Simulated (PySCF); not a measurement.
From one molecule to another.

First species: C4H6ClFO2.
Z-matrix (Å and degrees, GFN2-xTB geometry), rows numbered from 1:
```
C 
O   1  1.4242
C   2  1.3186  1  116.57
O   3  1.2020  2  125.49  1     0.56
C   3  1.5375  2  111.70  1   179.52
F   5  1.3701  3  109.88  2    18.62
C   5  1.5221  3  110.06  2   140.93
Cl  7  1.7802  5  111.38  3   160.15
H   1  1.0913  2  110.16  3    63.70
H   1  1.0864  2  106.02  3  -176.50
H   1  1.0913  2  110.21  3   -56.48
H   5  1.0995  3  108.20  2   -97.73
H   7  1.0901  5  109.15  3    41.00
H   7  1.0902  5  110.05  3   -80.67
```

Second species: C₅H₁₀O₂Si.
Z-matrix (Å and degrees, GFN2-xTB geometry), rows numbered from 1:
```
C 
C   1  1.4972
C   2  1.4985  1   60.03
C   3  1.5096  1  120.07  2  -109.47
C   4  1.5475  3  111.13  1   159.33
O   5  1.3975  4  107.94  3    95.88
Si  6  1.6408  5  111.55  4    18.77
O   4  1.4055  3  110.40  1   -82.61
H   1  1.0791  2  118.24  3  -107.52
H   1  1.0788  2  118.60  3   107.96
H   2  1.0797  1  118.19  3   107.82
H   2  1.0792  1  118.62  3  -108.06
H   3  1.0834  1  117.49  2   108.07
H   4  1.0958  3  110.11  1    36.20
H   5  1.0950  4  110.51  3  -145.02
H   5  1.0927  4  111.21  3   -23.65
H   7  1.4534  6  107.78  5  -123.84
H   7  1.4529  6  112.96  5   105.44
```

Levels: CAM-B3LYP/def2-SVPD for HOMO energy, LUMO energy, HOMO–LUMO gap and static isotropic polarisability; TDDFT CAM-B3LYP/def2-SVPD for lowest singlet excitation; TDA CAM-B3LYP/def2-SVPD for lowest triplet excitation (Tamm–Dancoff). Geometries: GFN2-xTB. Each structure is a single optimised conformer of the isolated species, non-relativistic unless stated. Electronic properties by PySCF.

The conformers computed, where there is a choice (atom-mapped SMILES and torsion angles):
- `[CH3:1][O:2][C:3](=[O:4])[C@@H:5]([F:6])[CH2:7][Cl:8]`: C1–O2–C3–O4 1°, O2–C3–C5–F6 19°, C3–C5–C7–Cl8 160°

The conformers of `C1CC1[C@H]1CO[SiH2]O1` aren't listed.

```csv
property,column X,column Y
HOMO energy,-9.94 eV,-9.33 eV
LUMO energy,0.50 eV,1.26 eV
HOMO–LUMO gap,10.44 eV,10.59 eV
lowest singlet excitation,5.88 eV,7.18 eV
lowest triplet excitation (Tamm–Dancoff),5.37 eV,6.82 eV
static isotropic polarisability,70.7 au,82.6 au
```

Q: Which column belongs to which species?

A: Column X is the first species and column Y the second. The first has 14 atoms and 72 electrons, the second 18 and 70.

Q: How does each property change from the first species to the second?

A: HOMO energy +0.61 eV; LUMO energy +0.76 eV; HOMO–LUMO gap +0.15 eV; lowest singlet excitation +1.30 eV; lowest triplet excitation (Tamm–Dancoff) +1.45 eV; static isotropic polarisability +11.9 au.

On the first: The polarisability is 10.48 Å³ as a volume (1 au = 0.148185 Å³), or 0.98 au for each of the 72 electrons. The principal polarisabilities are 56.4, 64.8 and 90.9 au; their mean is the isotropic value.

On the second: The vertical singlet–triplet gap S1 − T1 is 0.36 eV (TDDFT singlet less Tamm–Dancoff triplet; S1: HOMO→LUMO, weight 0.41; T1: HOMO→LUMO, weight 0.33). The principal polarisabilities are 72.5, 79.5 and 95.9 au; their mean is the isotropic value.

Of two timed runs behind this (TDDFT CAM-B3LYP/def2-SVPD; inputs of 14 to 18 atoms), the shorter took 29 s of wall time and the longer 75 s, on one thread of AMD EPYC 9R45 or Arm Neoverse V1. The hosts were shared with other jobs, which can slow a run.
